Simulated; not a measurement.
Reactions of GeH6SSi, SMILES `[SiH3][GeH2][SH]`.

Gas-phase electronic energies from the program, PBE0-D4/def2-TZVP geometries. CCSD(T)/CBS is the MP2 limit (def2-TZVPP, def2-QZVPP) plus CCSD(T) − MP2 in def2-TZVPP, frozen cores. This one scheme is used for every species. Double bonds are as drawn, so ΔE can hold a change between cis and trans. Elements past krypton have def2 core potentials. For Ge, Sn outer-core shells are correlated without core-valence functions, which leaves a few kJ/mol of doubt a bond. Scalar relativity is left out up to krypton. One conformer a species, not always the lowest.

Order these by ΔE at CCSD(T)/CBS, lowest first. (An estimate is asked.)
A. `[SiH3][GeH2][SH]` + `OC(=S)O[SiH3]` → `[SiH3][O][GeH2][SiH3]` + `OC(=S)S`
B. `[SiH3][GeH2][SH]` + `[OH][SnH]([F])[F]` → `[F][SnH]([F])[O][SiH3]` + `[SH][GeH3]`
C. `[SiH3][GeH2][SH]` + `O=C[SiH](F)[SiH3]` → `O=[CH][GeH2][SiH3]` + `F[SiH]([SiH3])S`
D. `[SiH3][GeH2][SH]` + `N=CF` → `N=[CH][GeH2][SH]` + `F[SiH3]`
E. `[SiH3][GeH2][SH]` + `NC/C(O)=C\F` → `O[SiH2][GeH2][SH]` + `NC/C=C\F`
F. `[SiH3][GeH2][SH]` + `FBO[SiH2][SiH3]` → `F[BH][GeH2][SH]` + `[SiH3]O[SiH2][SiH3]`
G. `[SiH3][GeH2][SH]` + `C[S][Sn][OH]` → `C[S][Sn][O][SiH3]` + `[SH][GeH3]`

E (-1.45 eV), D (-1.35 eV), G (-0.93 eV), B (-0.84 eV), C (-0.21 eV), A (+0.28 eV), F (+0.85 eV).

Largest T1 diagnostic: 0.017, for `OC(=S)S`.

Wall-clock times of runs on species here (5 to 12 atoms): PBE0-D4/def2-TZVPP single point (21 runs), 0.55 to 8 s each on 2 to 4 threads, plus one NVIDIA H100 GPU for one of the runs; CCSD(T)/def2-QZVPP single point (2 runs), 13 s to 5.7 min each on 2 threads. They ran on various AMD EPYC, Arm Neoverse and Intel Xeon processors (where recorded). Some hosts and some GPUs were shared, so the times are rough. The program was a development build.
